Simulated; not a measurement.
Reactions of CH₅BO₂Si (`B[SiH](O)C=O`).

Computed with an electronic-structure code on PBE0-D4/def2-TZVP structures; ΔE is electronic, products minus reactants. CBS: MP2 limit from def2 TZ/QZ plus the TZ coupled-cluster correction, frozen cores. This one scheme is used for every species. Double bonds are as drawn, so ΔE can hold a change between cis and trans. DFT in def2-TZVPP. For Ge, Se outer-core shells are correlated without core-valence functions, which leaves a few kJ/mol of doubt a bond. Scalar relativity is left out up to krypton. Each species was taken in one conformer, which may not be the lowest.

```tsv
reaction	CCSD/CBS(def2) (kcal/mol)	r2SCAN-D4 (kcal/mol)	ωB97M-V (kcal/mol)	CCSD(T)/CBS(def2) (kcal/mol)
`B[SiH](O)C=O` + CH₃SH → `CSC=O` + `B[SiH2]O`	-6.2	-10.0	-7.2	-7.1
`B[SiH](O)C=O` + `[GeH3][C]#[C][GeH3]` → `B[SiH]([GeH3])C=O` + `OC#[C][GeH3]`	43.6	36.6	40.4	42.7
`B[SiH](O)C=O` + `O/C=C(\O)F` → `B/C=C(/O)F` + `O=C[SiH](O)O`	-66.7	-66.6	-67.5	-66.8
`B[SiH](O)C=O` + `[CH3][AlH2]` → `[CH3][AlH][CH]=O` + `B[SiH2]O`	2.3	4.7	3.0	2.6
`B[SiH](O)C=O` + `C=C[SiH](F)OC` → `CO[SiH](O)C=O` + `B[SiH](F)C=C`	1.2	2.7	1.4	1.4
`B[SiH](O)C=O` + `OCBCl` → `O=C[SiH](O)CO` + `BBCl`	1.3	2.4	0.9	1.4
`B[SiH](O)C=O` + `CB(S)C[SiH3]` → `BB(C)C[SiH3]` + `O=C[SiH](O)S`	2.8	3.4	2.3	3.1
`B[SiH](O)C=O` + `[AlH2][N]([SiH3])[SiH3]` → `B[SiH](O)[SiH3]` + `O=C[N]([AlH2])[SiH3]`	3.9	-0.6	2.9	3.3
`B[SiH](O)C=O` + `P[SiH2][SeH]` → `B[SiH2]C=O` + `OP[SiH2][SeH]`	29.9	29.6	29.1	29.8
`B[SiH](O)C=O` + `C[SiH](F)S` → `B[SiH](O)F` + `C[SiH](S)C=O`	-0.2	1.7	0.4	0.0
```

Largest T1 diagnostic: 0.016, for `B[SiH2]C=O`.

Wall-clock times of runs on species here (6 to 15 atoms): PBE0-D4/def2-TZVPP single point (30 runs), 0.35 to 11 s each on 2 to 4 threads, plus one NVIDIA H100 GPU for one of the runs; PBE0-D4/def2-TZVP vibrational analysis (19 runs), 7.5 s to 5.3 min each on 2 to 4 threads. They ran on various AMD EPYC, Arm Neoverse and Intel Xeon processors (where recorded). Some hosts and some GPUs were shared, and the program was a development build.
